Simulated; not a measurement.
Results of a calculation; reference values are marked as such.
All-electron atom: Fm56+ in [Kr] 4d8 (the NIST ground configuration).

Code: a radial shooting solver on a logarithmic mesh with Libxc functionals. Model: Dirac Kohn-Sham, PBE, spin-unpolarised, spherical densities, point nucleus; open shells are shared between the two j in proportion to 2j + 1.

Energy parts (hartree):
total: -32576.3039
kinetic: 42911.6228
electron-nucleus: -81490.4122
Hartree: 6438.3547
exchange-correlation: -435.8691

Orbitals (lengths in bohr, moments of r in powers of bohr; <r^-3> diverges for s and p1/2; r(max) is where P^2 peaks):
| orbital | occ. | eigenvalue (hartree) | <r^-3> | r(max) | <r^4> | small-component weight |
|---|---|---|---|---|---|---|
| 1s1/2 | 2 | -5349.426 | - | 0.006885 | 1.230e-07 | 1.56e-01 |
| 2s1/2 | 2 | -1120.804 | - | 0.04243 | 0.00001593 | 3.74e-02 |
| 2p1/2 | 2 | -1086.608 | - | 0.02950 | 8.881e-06 | 3.75e-02 |
| 2p3/2 | 4 | -871.3120 | 48070 | 0.03955 | 0.00001963 | 3.05e-02 |
| 3s1/2 | 2 | -369.3860 | - | 0.1201 | 0.0005456 | 1.32e-02 |
| 3p1/2 | 2 | -354.2989 | - | 0.1106 | 0.0004548 | 1.31e-02 |
| 3p3/2 | 4 | -302.5556 | 12710 | 0.1299 | 0.0007909 | 1.11e-02 |
| 3d3/2 | 4 | -280.2602 | 2272 | 0.09922 | 0.0004842 | 1.09e-02 |
| 3d5/2 | 6 | -270.2886 | 1661 | 0.1042 | 0.0005625 | 1.05e-02 |
| 4s1/2 | 2 | -166.4720 | - | 0.2574 | 0.008374 | 5.69e-03 |
| 4p1/2 | 2 | -159.6721 | - | 0.2519 | 0.008067 | 5.60e-03 |
| 4p3/2 | 4 | -142.9124 | 4293 | 0.2834 | 0.01228 | 4.91e-03 |
| 4d3/2 | 3.2 | -132.8691 | 768.6 | 0.2667 | 0.01092 | 4.73e-03 |
| 4d5/2 | 4.8 | -129.6329 | 551.0 | 0.2748 | 0.01211 | 4.57e-03 |

The highest occupied level is 4d5/2 at -3527.5 eV. For comparison, the ionisation energy in NIST's Atomic Spectra Database is 3561 eV (theoretical). In exact Kohn-Sham theory the highest level is minus the ionisation energy, but local and semilocal functionals leave it too shallow, through self-interaction and a potential that decays too fast; potentials with the right tail come closer. The density falls to 0.001 e/bohr^3 at r = 0.80 bohr. Summed over all electrons, <r^2> = 1.752 bohr^2, which gives a Langevin (diamagnetic) susceptibility term of -1.39 x 10^-6 cm^3/mol.

Beside tabulated values, note that spin-unpolarised runs miss the spin-polarisation part of the exchange energy of open shells.

Cost: the calculation behind this took 0.12 s (wall time) on one thread (processor not recorded).
